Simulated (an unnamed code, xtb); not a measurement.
Isomers of C3H7BF2Si in order of energy

6 gas-phase structures of C3H7BF2Si, from a drawn sample of its isomers (lower ones may exist). Each was relaxed with GFN2-xTB; where two conformers were screened, the lower at r2SCAN-D4/def2-SVP is listed:

A. `FB(F)C1([SiH3])CC1`, a singlet
B. `C=CC[SiH2]B(F)F`, a singlet
C. `C/C=C/B(F)[SiH2]F`, a singlet
D. `FB(F)[C@@H]1CC[SiH2]1`, a singlet
E. `C=C[C@H]([SiH3])B(F)F`, a singlet
F. `C=C(C[SiH3])B(F)F`, a singlet

Task: Estimate their order in r2SCAN-D4/def2-SVP energy at these geometries, lowest first.

Result: Calculated order at r2SCAN-D4/def2-SVP: D (0.0), F (25.6), E (29.9), A (46.4), B (79.7), C (92.2) kJ/mol.

Energies above the lowest of each column, in kJ/mol; the last columns are at B3LYP-D3(BJ)/def2-SVP geometries and were run for some of them only (a dash: not run or not comparable):

```tsv
structure	GFN2-xTB	HF/STO-3G	r2SCAN-D4/def2-SVP	B3LYP-D3(BJ)/def2-SVP	CCSD(T)/def2-SVP + ΔMP2/def2-TZVPP
D	0.0	0.0	0.0	0.0	0.0
F	28.5	97.2	25.6	14.7	23.8
E	26.3	112.2	29.9	20.3	26.3
A	10.3	88.8	46.4	35.8	40.3
B	85.9	132.3	79.7	62.4	–
C	12.9	256.5	92.2	–	–
```

Every level run on D puts it lowest or level with the lowest. Flexible structures stand in one conformer each, not always the lowest. Frequencies (GFN2-xTB) were run for A, D, E, F alone. The ΔMP2 step shifts differences by up to 13.3 kJ/mol, which makes them less sure. ΔMP2 is the change of the MP2 energy from the smaller to the larger basis.

Over these structures GFN2-xTB departs from r2SCAN-D4/def2-SVP by 26.2 kJ/mol on average once a common shift is removed. The r2SCAN-D4/def2-SVP energy: about 1.4 s on a shared host (unnamed code).

Hardware for the timed runs behind this: 4 threads of Arm Neoverse V2. The machines were shared with other jobs. The unnamed code was a development build.
